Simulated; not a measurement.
Reactions of C$_{2}$H$_{8}$BClSi (`CC([SiH3])BCl`).

Isolated molecules relaxed with PBE0-D4/def2-TZVP; ΔE leaves out vibrations. CCSD(T)/CBS is the MP2 limit (def2-TZVPP, def2-QZVPP) plus CCSD(T) − MP2 in def2-TZVPP, frozen cores. This one scheme is used for every species, atoms too. Functionals use def2-TZVPP. Open shells (•) are unrestricted, without spin–orbit coupling. Spin–orbit coupling would lower the free atoms: a little for B, C, Cl, Si. Each species was taken in one conformer, which may not be the lowest.

```csv
reaction,CCSD(T)/CBS(def2) (kcal/mol)
`CC([SiH3])BCl` + H₂S → `SBCl` + `CC[SiH3]`,-14.4
`CC([SiH3])BCl` + CH₃OH → `COBCl` + `CC[SiH3]`,?
`CC([SiH3])BCl` + `F[SiH](F)F` → `F[Si](F)(F)BCl` + `CC[SiH3]`,12.4
`CC([SiH3])BCl` + HCl → `ClBCl` + `CC[SiH3]`,?
`CC([SiH3])BCl` + CH₄ → `CC(C)BCl` + SiH₄,13.5
`CC([SiH3])BCl` + `O[SiH3]` → `[SiH3]OBCl` + `CC[SiH3]`,-29.1
`CC([SiH3])BCl` + SiH₄ → `[SiH3]C([SiH3])BCl` + CH₄,-17.6
`CC([SiH3])BCl` + H–F → `CC([SiH3])BF` + HCl,-9.8
`CC([SiH3])BCl` + `BO` → `BOC(C)[SiH3]` + `BCl`,26.7
`CC([SiH3])BCl` → B• + 2 C• + Cl• + 8 H• + Si•,?
```

Fill in the missing values. (An estimate is asked.)

The calculation gave: `CC([SiH3])BCl` + CH₃OH → `COBCl` + `CC[SiH3]`: -29.6 kcal/mol; `CC([SiH3])BCl` + HCl → `ClBCl` + `CC[SiH3]`: -15.6 kcal/mol; `CC([SiH3])BCl` → B• + 2 C• + Cl• + 8 H• + Si•: +1110.2 kcal/mol.

Largest T1 diagnostic: 0.014, for B•.

Wall-clock times of runs on species here (2 to 14 atoms): PBE0-D4/def2-TZVPP single point (21 runs), 0.15 to 8 s each; MP2/def2-QZVPP single point (10 runs), 4.3 to 58 s each. They ran on 2 to 4 threads of various AMD EPYC, Arm Neoverse and Intel Xeon processors (where recorded). Some hosts were shared with other jobs. The program was a development build.
